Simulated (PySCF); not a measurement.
# No⁶⁸⁺: ionisation energy

No⁶⁸⁺ [Ar] 3d10 4s2 4p4 (3P) → No⁶⁹⁺ [Ar] 3d10 4s2 4p3 (4S), as a difference of total energies. Computed with PySCF 2.14 in an even-tempered Gaussian basis (17 s from 11 bohr⁻², ratio 2.5; 14 p from 15 bohr⁻², ratio 2.5; 7 d from 26 bohr⁻², ratio 2.5; 4 f from 72 bohr⁻², ratio 2.7; 4 g from 110 bohr⁻², ratio 2.7), with scalar relativity by spin-free X2C-1e. Correlated levels: outer shells: [Ne] frozen; virtual orbitals above 40 to 60 times the deepest correlated orbital energy dropped. The calculations carry no spin-orbit coupling.

```tsv
method	ionisation energy (eV)
UHF	5166.2
LDA	5170.5
PBE0	5169.5
BLYP	5170.2
TPSS	5169.2
MP2 (outer shells)	5167.9
SCS-MP2 (outer shells)	5167.9
```

Problem. Estimate what r2SCAN gives.

Solution. 5168.9 eV, closest to TPSS among the rows shown.

Problem. Estimate what PBE gives.

Solution. 5169.9 eV, closest to BLYP among the rows shown.

Spin-orbit coupling is strong in these open shells (close to jj coupling). The scalar numbers leave it out and a first-order estimate fails, so it can dominate the gap to the real levels.

Breit and QED terms and the two-electron picture change are absent.

For comparison: 5030 ± 50 eV (theoretical estimate listed by NIST; NIST Atomic Spectra Database, ionization energies).
